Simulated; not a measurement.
Species: Zn2+. Configuration: [Ar] 3d9.75 4p0.25 (fractional occupations, a model configuration).

All-electron calculation, scalar-relativistic Kohn-Sham, LDA (Slater exchange, Perdew-Wang correlation), spin-polarised, spherical densities, finite nucleus; open shells are filled with parallel spins first; Fermi nuclear charge, rms radius 3.9283 fm. Program: a radial shooting solver on a logarithmic mesh with Libxc functionals.

Energy parts (eV):
total: -48765.561
kinetic: 49522.696
electron-nucleus: -116948.566
Hartree: 20515.876
exchange-correlation: -1855.567

Orbitals (lengths in bohr, moments of r in powers of bohr):
\begin{tabular}{lrrr}
orbital & occ. & eigenvalue (eV) & <r^4> \\ \hline
1s up & 1 & -9530.602 & 0.00002998 \\
1s down & 1 & -9530.590 & 0.00002998 \\
2s up & 1 & -1179.404 & 0.006373 \\
2s down & 1 & -1179.236 & 0.006371 \\
2p up & 3 & -1026.701 & 0.004710 \\
2p down & 3 & -1026.568 & 0.004708 \\
3s up & 1 & -152.0704 & 0.4719 \\
3s down & 1 & -151.7755 & 0.4721 \\
3p up & 3 & -106.6818 & 0.6385 \\
3p down & 3 & -106.3900 & 0.6388 \\
3d up & 5 & -33.4561 & 2.517 \\
3d down & 4.75 & -33.1547 & 2.500 \\
4s up & 0 & -24.3720 & 45.59 \\
4s down & 0 & -23.9463 & 45.63 \\
4p up & 0.25 & -16.7515 & 100.7 \\
4p down & 0 & -16.3114 & 103.2 \\
4d up & 0 & -7.9847 & 667.4 \\
4d down & 0 & -7.6967 & 744.9 \\
5p up & 0 & -6.6069 & 2478 \\
5p down & 0 & -6.5079 & 2603 \\
4f up & 0 & -3.9465 & 5487 \\
4f down & 0 & -3.8709 & 6070 \\
\end{tabular}

The highest occupied level is 4p up at -16.752 eV. The configuration is held as typed, so some empty levels lie below it. Summed over all electrons, <r^2> = 16.66 bohr^2, which gives a Langevin (diamagnetic) susceptibility term of -13.2 x 10^-6 cm^3/mol. The electron density at the nucleus is 2.519e+04 e/bohr^3 (large components only). The spin density at the nucleus is -0.0977 e/bohr^3 (1s -0.0215, 2s -0.1732, 3s 0.0969). The density falls to 0.001 e/bohr^3 at r = 3.13 bohr. Spin moment in Bohr magnetons: 0.5.

Run on one thread of a shared host, so times are rough (AMD EPYC 7R43 64-Core Processor): 0.19 s of CPU time, 0.19 s wall, 16 iterations on 2254 mesh points.
